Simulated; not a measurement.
Reactions of C₂H₈O₂Si₂ (`C=C[Si](O)(O)[SiH3]`).

Computed with an electronic-structure code on PBE0-D4/def2-TZVP structures; ΔE is electronic, products minus reactants. CBS: MP2 limit from def2 TZ/QZ plus the TZ coupled-cluster correction, frozen cores. This one scheme is used for every species. def2 core potentials past Kr. For Sn outer-core shells are correlated without core-valence functions, which leaves a few kJ/mol of doubt a bond. Each species was taken in one conformer, which may not be the lowest.

(1) Order these by ΔE at CCSD(T)/CBS, lowest first. (Estimate.)
A. `C=C[Si](O)(O)[SiH3]` + `N[SiH]([SiH3])[SiH3]` → `O[SiH](O)[SiH3]` + `C=C[Si](N)([SiH3])[SiH3]`
B. `C=C[Si](O)(O)[SiH3]` + `[SiH3]OCS` → `O[Si](O)([SiH3])O[SiH3]` + `C=CCS`
C. `C=C[Si](O)(O)[SiH3]` + `C=CC1=C[SiH2]1` → `C=C[Si](O)(O)C=C` + `[SiH3]C1=C[SiH2]1`
D. `C=C[Si](O)(O)[SiH3]` + `[OH][Sn]([F])([F])[F]` → `[F][Sn]([F])([F])[O][SiH3]` + `C=C[SiH](O)O`
E. `C=C[Si](O)(O)[SiH3]` + `F[SiH2]N[SiH3]` → `F[SiH2]N([SiH3])[SiH3]` + `C=C[SiH](O)O`
F. `C=C[Si](O)(O)[SiH3]` + `NC1=NCC1` → `C=C[Si](N)(O)[SiH3]` + `OC1=NCC1`

Largest T1 diagnostic: 0.015, for `[OH][Sn]([F])([F])[F]`.

## Answers

(1) B (-188.0 kJ/mol), D (-107.6 kJ/mol), E (-62.9 kJ/mol), C (-37.4 kJ/mol), A (+4.2 kJ/mol), F (+51.6 kJ/mol).

Wall-clock times of runs on species here: PBE0-D4/def2-TZVP vibrational analysis (12 runs), 46 s to 3.6 min each. They ran on 2 to 8 threads of various AMD EPYC, Arm Neoverse and Intel Xeon processors (where recorded), plus one NVIDIA H100 GPU for 2 of the runs. Some shared hosts and GPUs; development build.
